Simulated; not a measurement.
Results of a calculation; reference values are marked as such.
Charge is removed step by step from the 7s down level of No, starting from [Rn] 5f14 7s(up 1, down 1). Code: a radial shooting solver on a logarithmic mesh with Libxc functionals. Model: scalar-relativistic Kohn-Sham, PBE, spin-polarised, spherical densities, finite nucleus; Fermi nuclear charge, rms radius 5.9 fm (estimated from 0.836 A^(1/3) + 0.57 fm).

removed (e),E - E(0) (eV),eigenvalue (eV),E minus straight line (eV)
0,0.000,-4.115,0.000
0.25,1.183,-5.363,-0.487
0.5,2.683,-6.659,-0.656
0.75,4.514,-8.003,-0.495
1,6.679,-9.255,0.000

Removing the whole electron costs 6.679 eV by Delta-SCF, against 4.115 eV from minus the eigenvalue at the starting occupation. Slater's transition state (half an electron removed) gives 6.659 eV. Integrating minus the eigenvalue over the occupation (Janak's theorem) gives 6.680 eV. In this scalar-relativistic scheme the density is built from large components alone, so the theorem holds only approximately. The mean slope of the eigenvalue, de/dn, is 5.14 eV per electron. Ionisation energy of No in the NIST Atomic Spectra Database: 6.626 eV (measured).

Beside tabulated values, note that scalar-relativistic runs lack spin-orbit coupling.

Timing: 5 timed runs behind this took 0.48 to 0.5 s of wall time each (median 0.49 s), on one thread (processor not recorded).
